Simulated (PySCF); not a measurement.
OSi, charge +1, doublet, geometry from GFN2-xTB (a state made from the parent by changing its charge; the spin is typed, not shown lowest); HF/6-31G run with PySCF.

A correct input:

PySCF was given this input:
```python
from pyscf import gto, scf

mol = gto.Mole()
mol.atom = '''
    Si   -0.000000   -0.000000   -0.540246
    O     0.000000    0.000000    0.945430
'''
mol.basis = '6-31g'
mol.charge = 1
mol.spin = 1
mol.verbose = 4
mol.build()

mf = scf.UHF(mol)
mf.kernel()
mf.analyze()
```

It converges to -363.31690 Eh.

Edit:
```diff
 mol.spin = 1
+mol.unit = 'Bohr'
 mol.build()
```

**Question.** Predict the outcome of the edited job.

**Answer.** unit='Bohr' was typed over coordinates in ångström. The run ends without an error, but with the wrong result: -360.16377 Eh against -363.31690 Eh for the correct input (3.15 Eh). Signs: nuclear repulsion 75.39 Eh in place of 39.89 Eh; <S^2> 0.76 in place of 0.79.

Edit:
```diff
 mol.charge = 1
-mol.spin = 1
+mol.spin = 3
 mol.build()
```

**Question.** What does the program do after this edit?

**Answer.** The spin was typed as 3, another state of the same parity. The run ends without an error, but with the wrong result: -363.19951 Eh against -363.31690 Eh for the correct input (73.7 kcal/mol). Signs: electrons (alpha, beta) 12, 9 in place of 11, 10; <S^2> 3.76 in place of 0.79.

Edit:
```diff
 mol.basis = '6-31g'
-mol.charge = 1
 mol.spin = 1
```

**Question.** What happens when this is run?

**Answer.** The charge was left out. The program stops before any SCF cycle: `RuntimeError: Electron number 22 and spin 1 are not consistent`.

Edit:
```diff
 mol.basis = '6-31g'
-mol.charge = 1
+mol.charge = 2
 mol.spin = 1
```

**Question.** What happens when this is run?

**Answer.** The charge was typed as 2. The program stops before any SCF cycle: `RuntimeError: Electron number 20 and spin 1 are not consistent`.
